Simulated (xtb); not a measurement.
C$_{2}$H$_{8}$Si, charge -1, quartet, at a GFN2-xTB geometry of the parent state (a state made from the parent by changing its charge; the spin is typed, not shown lowest). Two of the singly occupied orbitals lie above zero, at about 0.4 and 3.2 eV: their electrons are not bound, and only the small atom-centred basis holds them on the molecule. The charges and energy are those of this artificial state, not of a stable anion.

Here is a job for xtb.
```
$ xtb mol.xyz --gfn 2 --chrg -1 --uhf 3 --json

# file mol.xyz
11

Si     0.03650868    -0.43358551    -0.36506908
C      1.53191656     0.70441567     0.02861087
C     -1.59065987    -0.00589436     0.55995963
H      0.46724025    -1.52735877     0.70404817
H     -0.37186778     0.39533234    -1.65687226
H      1.34621183     1.75174186    -0.21270753
H      2.39066139     0.39036855    -0.56581887
H      1.83806322     0.66049289     1.07444571
H     -2.37613896    -0.69396234     0.24531692
H     -1.94958563     1.00202826     0.34811715
H     -1.50324592    -0.09957350     1.64301481
```

**Question.** What partial charges in atom order does GFN2-xTB (xtb 6.7.1) give?

**Answer.** Si1 -0.03, C2 -0.10, C3 -0.10, H4 -0.18, H5 -0.18, H6 -0.08, H7 -0.06, H8 -0.07, H9 -0.06, H10 -0.08, H11 -0.07

**Question.** What total energy does GFN2-xTB give?

**Answer.** -9.9024 Eh
